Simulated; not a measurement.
Consider the ligand exchange at a Zn–C bond: `[SiH3]C1N=[C]1[ZnH]` + `[SH][GaH2]` → `[ZnH][S][GaH2]` + `[SiH3]C1C=N1`.

Calculated with an electronic-structure code (gas phase, PBE0-D4/def2-TZVP geometries, no zero-point term in ΔE). CCSD(T)/CBS adds triple-zeta CCSD(T) − MP2 to the extrapolated MP2 energy (def2 sets, frozen cores). Functionals use def2-TZVPP. B3LYP here is the variant with VWN-RPA as its local correlation; programs differ in this. For Ga outer-core shells are correlated without core-valence functions, which leaves a few kJ/mol of doubt a bond. Scalar relativity is left out up to krypton.

```
             level  ΔE (kJ/mol)  difference from CCSD(T)/CBS
            PBE-D4        -77.6                          7.2
         r2SCAN-D4        -82.6                          2.2
           ωB97X-V        -77.6                          7.2
            B2PLYP        -77.7                          7.1
               PBE        -77.4                          7.4
            r2SCAN        -82.9                          1.9
              PBE0        -81.5                          3.3
             B3LYP        -76.7                          8.1
     HF/def2-TZVPP        -85.9                         -1.1
    MP2/def2-TZVPP        -76.6                          8.2
SCS-MP2/def2-TZVPP        -75.1                          9.7
   CCSD/def2-TZVPP        -75.4                          9.4
     HF/def2-QZVPP        -86.9                         -2.1
    MP2/def2-QZVPP        -82.6                          2.2
SCS-MP2/def2-QZVPP        -80.8                          4.0
      HF/CBS(def2)        -87.0                         -2.2
       CCSD(T)/CBS        -84.8                            0
```

Largest T1 diagnostic among the species: 0.015.

In def2-TZVPP, CCSD(T) changes the Hartree–Fock value by +10.8 kJ/mol (the triples alone add +0.4 kJ/mol) and MP2 by +9.2 kJ/mol. From PBE to PBE0 (25 % exact exchange), in def2-TZVPP and without D4, ΔE moves by −4.1 kJ/mol.

Wall times of runs on species here (5 to 10 atoms): PBE-D4/def2-TZVPP single point (4 runs), 1.1 to 4.3 s each on 2 to 4 threads; r2SCAN-D4/def2-TZVPP single point (4 runs), 2 to 7.5 s each on 2 to 4 threads; MP2/def2-QZVPP single point (2 runs), 6.5 to 19 s each on 2 threads; PBE0-D4/def2-TZVP vibrational analysis (3 runs), 30 to 98 s each on 2 to 4 threads. They ran on various AMD EPYC, Arm Neoverse and Intel Xeon processors (where recorded). Some hosts were shared, so the times are rough. The program was a development build.
